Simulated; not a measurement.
Basis sets compared for Ni tetrapyrazinoporphyrazine (C₂₄H₈N₁₆Ni). The state is a singlet with charge 0. Geometry r2SCAN-D4/def2-SVP. The program on 4 threads of AMD EPYC 7R13 on a shared host and a share (37 GiB) of an NVIDIA H100 80GB HBM3; times are rough, and most runs start from earlier orbitals.

Cartesian coordinates in Å:
```
C -1.888 -0.019 -6.103
C -2.518 -1.235 -5.740
N -2.456 -1.753 -4.513
C -1.742 -1.008 -3.668
C -1.119 0.194 -4.027
N -1.175 0.719 -5.251
C -0.451 0.687 -2.830
N 0.232 1.806 -2.826
C 0.826 2.232 -1.739
N 0.851 1.637 -0.490
C 1.604 2.449 0.339
N 1.889 2.270 1.605
C 1.449 1.221 2.256
N 0.667 0.186 1.779
C 0.455 -0.690 2.829
N -0.232 -1.805 2.826
C -0.829 -2.230 1.739
N -0.850 -1.638 0.489
C -1.603 -2.450 -0.340
N -1.883 -2.274 -1.607
C -1.442 -1.226 -2.259
N -0.662 -0.189 -1.781
C -2.084 -3.606 0.406
N -2.838 -4.629 0.001
C -3.083 -5.511 0.971
C -2.592 -5.371 2.292
N -1.839 -4.344 2.688
C -1.598 -3.467 1.712
C 1.127 -0.198 4.024
N 1.183 -0.724 5.249
C 1.898 0.013 6.100
C 2.531 1.227 5.736
N 2.469 1.745 4.509
C 1.752 1.002 3.665
C 2.079 3.608 -0.404
N 2.829 4.633 0.002
C 3.069 5.519 -0.966
C 2.575 5.381 -2.286
N 1.825 4.353 -2.683
C 1.591 3.472 -1.710
H -1.977 0.353 -7.131
H -3.090 -1.794 -6.490
H -3.698 -6.381 0.710
H -2.831 -6.133 3.044
H 1.988 -0.359 7.128
H 3.105 1.786 6.485
H 3.681 6.391 -0.704
H 2.809 6.147 -3.036
Ni 0.002 -0.001 -0.001
```

Single mean-field runs in def2-SVP, def2-TZVP are fitted with def2-universal-jkfit. The restricted singlet is unstable towards broken spin symmetry in Hartree–Fock (as tested in another run); at PBE-D4/def2-SVP, PBE-D4/def2-TZVP, PBE0-D4/def2-SVP, PBE0-D4/def2-TZVP this wasn't settled.

Binding counts from free atoms (C triplet, N quartet, H doublet, Ni triplet) in the same basis, without a counterpoise term.

```json
{"level": "PBE-D4/def2-SVP", "functions": "631", "energy (Eh)": "-3300.2153", "HOMO (eV)": "-5.76", "LUMO (eV)": "-4.06", "binding per atom (eV)": "6.08", "wall time": "13 s"}
{"level": "PBE0-D4/def2-SVP", "functions": "631", "energy (Eh)": "-3300.1811", "HOMO (eV)": "-6.25", "LUMO (eV)": "-3.60", "binding per atom (eV)": "5.80", "wall time": "13 s"}
```

Estimate the rows for PBE-D4/def2-TZVP (with forces), PBE0-D4/def2-TZVP.


```tsv
level	functions	energy (Eh)	HOMO (eV)	LUMO (eV)	binding per atom (eV)	wall time
PBE-D4/def2-TZVP (with forces)	1333	-3302.3436	-5.78	-4.12	5.94	25 s
PBE0-D4/def2-TZVP	1333	-3302.3009	-6.19	-3.59	5.68	18 s
```
